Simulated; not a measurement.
Relaxations of different proposals for one formula. GaO(CH3), bonded as H3C–Ga–O in every start; the starts differ in the C–Ga–O angle (degrees). Multiplicity 1 throughout.

Method: PBE/def2-TZVP, restricted as run.

```json
[
 {"": "A", "start": "bent 150", "first stationary point": "minimum", "final structure": "same bonds, linear", "point group": "C3v", "ΔE (kcal/mol)": "0.0"},
 {"": "B", "start": "bent 120", "first stationary point": "minimum", "final structure": "same bonds, linear", "point group": "C3v", "ΔE (kcal/mol)": "0.0"},
 {"": "C", "start": "linear", "first stationary point": "minimum", "final structure": "same bonds, linear", "point group": "C3v", "ΔE (kcal/mol)": "0.0"},
 {"": "D", "start": "bent 90", "first stationary point": "minimum", "final structure": "same bonds, linear", "point group": "C3v", "ΔE (kcal/mol)": "0.0"}
]
```

ΔE is the electronic energy of the final structure above the lowest one found. Bonds are judged by distance (1.2 times the sum of covalent radii, 1.32 for bridging hydrogen, 1.5 where pieces are held stiffly; atoms across a flat four-ring of two O, N, S or halogen bridges, and doubly bridged s-block atoms, are not joined). An optimiser finds the nearest stationary point, so a lower structure may exist.
